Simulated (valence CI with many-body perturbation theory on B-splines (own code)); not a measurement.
Results of a calculation; reference values are marked as such.
Energy levels of Db III

Method: relativistic CI+MBPT: three valence electrons over a frozen Dirac-Fock core [Rn] 5f14, radial functions for each j: 9 s, 9 p, 10 d, 8 f, 5 g, 3 h, 1 i, with the one-electron correlation potential Σ1 (screened to all orders), the two-electron term Σ2, the three-electron term Σ3, Breit, model QED; selected single and double excitations, second order for the rest, scaled by the run's own slope (own B-spline code, finite nucleus).

No measured spectrum was set against this ion. As an estimate, terms of the open shell hold to 2 to 4 % of their energy, and close levels can change places; different configurations can be misplaced against each other by 1,000 to 8,000 cm⁻¹. Core correlation moves these levels by up to 11000 cm⁻¹, and in measured spectra 5 to 20 % of such shifts remained as error; rates that hang on mixing are uncertain with them.

Levels 46 to 65 of 65, with energies above the lowest level, (6d3/2^2 7s) J=3/2 [a]. "Leading %" is the weight of the configuration and term that name the level; weights of strongly mixed levels are sums over their largest components and can fall short. In the jj column 3d3/2^4 stands for four electrons in 3d with j = 3/2.

| No. | Configuration | Term | J | E (cm⁻¹) | Leading % | g | Second component | Leading jj |
| --- | --- | --- | --- | --- | --- | --- | --- | --- |
| 46 | 6d2 7p | 4G° | 5/2 | 57909 | 24 | 0.963 | 20 % 6d2 7p 4F° | 6d3/2 6d5/2 7p1/2 (68 %) |
| 47 | 6d3 | 2D | 3/2 | 59376 | 81 | 0.880 | 8 % 6d3 2P | 6d3/2 6d5/2^2 (52 %) |
| 48 | 6d2 7p | 4G° | 7/2 | 59485 | 56 | 1.066 | 9 % 6d 7s 7p 4F° | 6d3/2 6d5/2 7p1/2 (75 %) |
| 49 | 6d3 | 2D | 5/2 | 60833 | 71 | 1.157 | 16 % 6d3 2F | 6d5/2^3 (70 %) |
| 50 | 6d2 7p | 4D° | 1/2 | 63334 | 45 | 0.773 | 16 % 6d2 7p 2S° | 6d3/2^2 7p1/2 (73 %) |
| 51 | 6d2 7p | 2G° | 9/2 | 65781 | 33 | 1.114 | 26 % 6d2 7p 4G° | 6d3/2 6d5/2 7p1/2 (79 %) |
| 52 | 6d2 7p | 4P° | 1/2 | 66283 | 34 | 1.597 | 32 % 6d2 7p 4D° | 6d3/2 6d5/2 7p1/2 (92 %) |
| 53 | 6d2 7p | 4F° | 5/2 | 66402 | 24 | 1.137 | 14 % 6d 7s 7p 4D° | 6d3/2 6d5/2 7p1/2 (38 %) |
| 54 | 6d2 7p | 4D° | 3/2 | 67518 | 46 | 1.207 | 11 % 6d 7s 7p 4D° | 6d3/2 6d5/2 7p1/2 (63 %) |
| 55 | 6d 7s 7p | 4D° | 5/2 | 67899 | 30 | 1.196 | 17 % 6d 7s 7p 2F° | 6d3/2 7s 7p3/2 (74 %) |
| 56 | 6d 7s 7p | 4F° | 7/2 | 68061 | 24 | 1.222 | 23 % 6d2 7p 4D° | 6d3/2 6d5/2 7p1/2 (46 %) |
| 57 | 6d 7s 7p | 4D° | 3/2 | 68394 | 26 | 1.248 | 18 % 6d2 7p 4D° | 6d3/2 7s 7p3/2 (52 %) |
| 58 | 6d2 7p | 4D° | 5/2 | 70063 | 26 | 1.184 | 21 % 6d2 7p 2D° | 6d3/2 6d5/2 7p1/2 (61 %) |
| 59 | 6d 7s 7p | 4D° | 7/2 | 70506 | 24 | 1.218 | 20 % 6d 7s 7p 2F° | 6d3/2 7s 7p3/2 (55 %) |
| 60 | 6d2 7p | 4F° | 3/2 | 71132 | 34 | 0.951 | 14 % 6d2 7p 2P° | 6d3/2^2 7p3/2 (61 %) |
| 61 | 6d 7s 7p | 4P° | 1/2 | 71364 | 83 | 2.383 | 6 % 6d 7s 7p 4D° | 6d3/2 7s 7p3/2 (90 %) |
| 62 | 7s2 7p | 2P° | 3/2 | 71983 | 24 | 1.238 | 17 % 6d 7s 7p 2D° | 7s^2 7p3/2 (24 %) |
| 63 | 6d2 7p | 4D° | 1/2 | 72091 | 35 | 0.420 | 30 % 6d2 7p 2P° | 6d3/2^2 7p3/2 (67 %) |
| 64 | 6d2 7p | 2F° | 5/2 | 73457 | 30 | 0.967 | 23 % 6d2 7p 4F° | 6d3/2^2 7p3/2 (67 %) |
| 65 | 6d 7s 7p | 4P° | 3/2 | 74229 | 25 | 1.375 | 21 % 7s2 7p 2P° | 6d3/2 7s 7p3/2 (26 %) |

Where two levels of one J and parity lie close, their mixing, g and order are uncertain.

Timing: the calculation behind this took 3.9 min of wall time on one thread of Intel Xeon at 2.3 GHz. The host was shared, so the time is rough.
